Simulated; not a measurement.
Bh, configuration [Rn] 5f14 6d5 7s1 7p1 (not the ground configuration). All-electron calculation, scalar-relativistic Kohn-Sham, PBE, spin-unpolarised, spherical densities, point nucleus. Program: a radial shooting solver on a logarithmic mesh with Libxc functionals.

Unscreened Slater integrals over Kohn-Sham orbitals (cm^-1).

integral,value
"F0(7p,7p)",42916
"F2(7p,7p)",22505
"F0(7p,6d)",53458
"F2(7p,6d)",17776
"G1(7p,6d)",11034
"G3(7p,6d)",7837.8
"F0(7p,7s)",51332
"G1(7p,7s)",23562
"F0(7p,5f)",56966
"F2(7p,5f)",6051.7
"G2(7p,5f)",1324.6
"G4(7p,5f)",1180.8
"F0(6d,6d)",93075
"F2(6d,6d)",48060
"F4(6d,6d)",31583
"F0(6d,7s)",78410
"G2(6d,7s)",30050
"F0(6d,5f)",119220
"F2(6d,5f)",33108
"F4(6d,5f)",16166
"G1(6d,5f)",12650
"G3(6d,5f)",10645
"G5(6d,5f)",8371.0
"F0(7s,7s)",70633
"F0(7s,5f)",90557
"G3(7s,5f)",3810.8
"F0(5f,5f)",239280
"F2(5f,5f)",120840
"F4(5f,5f)",79978
"F6(5f,5f)",59183

Derived for the open shells (J is the average intra-shell exchange parameter used in DFT+U). 6d: Racah B = F2/49 - 5 F4/441 = 622.7 cm^-1, C = 35 F4/441 = 2507 cm^-1, C/B = 4.03, F4/F2 = 0.657, J = (F2 + F4)/14 = 5689 cm^-1. 7p: J = F2/5 = 4501 cm^-1.

Timing: the run behind this took 0.3 s on one thread (processor not recorded).
